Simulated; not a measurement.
Reactions of C2H2FNO (`N#COCF`).

Program: an electronic-structure code. Geometries: PBE0-D4/def2-TZVP. ΔE: electronic, gas phase. CBS: MP2 limit from def2 TZ/QZ plus the TZ coupled-cluster correction, frozen cores. This one scheme is used for every species. DFT in def2-TZVPP. For Se outer-core shells are correlated without core-valence functions, which leaves a few kJ/mol of doubt a bond. Scalar relativity is left out up to krypton. Each species was taken in one conformer, which may not be the lowest.

| reaction | B2PLYP (kJ/mol) | PBE0-D4 (kJ/mol) | MP2/CBS(def2) (kJ/mol) | CCSD(T)/CBS(def2) (kJ/mol) |
| --- | --- | --- | --- | --- |
| `N#COCF` + `O[SiH2]F` → `FCO[SiH2]F` + `N#CO` | 1 | -2 | 2 | 0 |
| `N#COCF` + `OCO` → `N#COCO` + `OCF` | -12 | -12 | -10 | -10 |
| `N#COCF` + NH₃ → `N#COCN` + H–F | -31 | -35 | -43 | -36 |
| `N#COCF` + `C[SeH]` → `N#CC[SeH]` + `OCF` | -71 | -69 | -83 | -78 |
| `N#COCF` + `CN[SiH3]` → `CN([SiH3])CF` + `N#CO` | -29 | -35 | -37 | -34 |

Largest T1 diagnostic: 0.014, for `N#CO`.

Wall times of runs on species here: PBE0-D4/def2-TZVP vibrational analysis (11 runs), 1.2 s to 4.3 min each. They ran on 2 to 4 threads of various AMD EPYC and Arm Neoverse processors (where recorded). Some shared hosts; development build.
